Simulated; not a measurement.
Geometry optimisation of `N=[CH][AlH][NH2]`.

```yaml
crystal:
  periodic: [false, false, false]
  atoms:
    - {symbol: N, position_ang: [0.078544, 1.761319, -1.525589]}
    - {symbol: C, position_ang: [-0.430269, 1.073520, -0.556285]}
    - {symbol: Al, position_ang: [0.638111, -0.519489, -0.042066]}
    - {symbol: N, position_ang: [0.031826, -1.570722, 1.270943]}
    - {symbol: H, position_ang: [-0.517447, 2.583676, -1.758734]}
    - {symbol: H, position_ang: [-1.397267, 1.377440, -0.068009]}
    - {symbol: H, position_ang: [2.012627, -0.906389, -0.746848]}
    - {symbol: H, position_ang: [0.505254, -2.412834, 1.608952]}
    - {symbol: H, position_ang: [-0.832680, -1.432820, 1.800435]}
basis:
  gaussian: {orbitals: def2-TZVP}
hamiltonian: {xc: pbe0, dispersion: d4}
relax: {f_tol: 0.005, max_steps: 150}
```

```sh
$ dft run in.yaml --threads 2 --pin off --events-out ev --progress --plain --max-ram 4352MiB
```

Shortened log:

```
Functional definition: PBE0
mean field -10689.19811862 eV, -392.8207854606 hartree, gradient 2.1e-5 eV, S^2 0.000000; 0 other end points of the search recorded, 0 dependent functions left out
relax step   1: F+E_penalty+E_count = -10689.31687309 eV  Δ(F+E_penalty+E_count) = +0.000e0 eV  max|allowed force component| = 8.966e-1 eV/Å  Δτ_max = 0.0000 Å  (28 SCF iters, accepted)
mean field -10689.23548951 eV, -392.8221588155 hartree, gradient 1.2e-5 eV, S^2 0.000000; 0 other end points of the search recorded, 0 dependent functions left out
relax step   2: F+E_penalty+E_count = -10689.35494936 eV  Δ(F+E_penalty+E_count) = -3.808e-2 eV  max|allowed force component| = 2.952e-1 eV/Å  Δτ_max = 0.0293 Å  (34 SCF iters, accepted)
mean field -10689.23901788 eV, -392.8222884806 hartree, gradient 1.2e-5 eV, S^2 0.000000; 0 other end points of the search recorded, 0 dependent functions left out
relax step   3: F+E_penalty+E_count = -10689.35871415 eV  Δ(F+E_penalty+E_count) = -3.765e-3 eV  max|allowed force component| = 3.720e-2 eV/Å  Δτ_max = 0.0087 Å  (34 SCF iters, accepted)
mean field -10689.23901879 eV, -392.8222885140 hartree, gradient 1.2e-5 eV, S^2 0.000000; 0 other end points of the search recorded, 0 dependent functions left out
relax step   4: F+E_penalty+E_count = -10689.35873327 eV  Δ(F+E_penalty+E_count) = -1.912e-5 eV  max|allowed force component| = 2.812e-2 eV/Å  Δτ_max = 0.0042 Å  (35 SCF iters, accepted)
mean field -10689.23910519 eV, -392.8222916893 hartree, gradient 1.2e-5 eV, S^2 0.000000; 0 other end points of the search recorded, 0 dependent functions left out
relax step   5: F+E_penalty+E_count = -10689.35882053 eV  Δ(F+E_penalty+E_count) = -8.726e-5 eV  max|allowed force component| = 1.159e-2 eV/Å  Δτ_max = 0.0019 Å  (35 SCF iters, accepted)
mean field -10689.23911437 eV, -392.8222920265 hartree, gradient 1.2e-5 eV, S^2 0.000000; 0 other end points of the search recorded, 0 dependent functions left out
relax step   6: F+E_penalty+E_count = -10689.35883576 eV  Δ(F+E_penalty+E_count) = -1.523e-5 eV  max|allowed force component| = 3.262e-3 eV/Å  Δτ_max = 0.0034 Å  (35 SCF iters, accepted)
mean field -10689.23911437 eV, -392.8222920265 hartree, gradient 1.2e-5 eV, S^2 0.000000; 1 other end points of the search recorded, 0 dependent functions left out
Total energy: -10689.35886855 eV, -392.8266929115 hartree
Atom 0 at     0.065900     1.751160    -1.502672 Å, force    -0.000955     0.001528    -0.000435 eV/Å
Atom 1 at    -0.423291     1.056278    -0.549672 Å, force     0.003262    -0.002260    -0.000560 eV/Å
Atom 2 at     0.642699    -0.526166    -0.041894 Å, force    -0.002758     0.001767     0.000572 eV/Å
Atom 3 at     0.029084    -1.553544     1.260355 Å, force     0.001107    -0.001082     0.000072 eV/Å
Atom 4 at    -0.519262     2.560307    -1.733335 Å, force    -0.000089    -0.001227     0.001339 eV/Å
Atom 5 at    -1.374257     1.353008    -0.073579 Å, force    -0.001551     0.001340    -0.000309 eV/Å
Atom 6 at     2.002899    -0.901406    -0.747336 Å, force     0.001359    -0.000867    -0.000546 eV/Å
Atom 7 at     0.489825    -2.383360     1.598240 Å, force    -0.000213     0.000098     0.000343 eV/Å
Atom 8 at    -0.824897    -1.402577     1.772691 Å, force    -0.000163     0.000702    -0.000476 eV/Å
Dipole moment:    -0.411453    -0.087614     0.382775 e Å
```

Run time 17 s (2 threads of an Arm Neoverse V2 on a shared host); peak host memory 0.31 GiB.
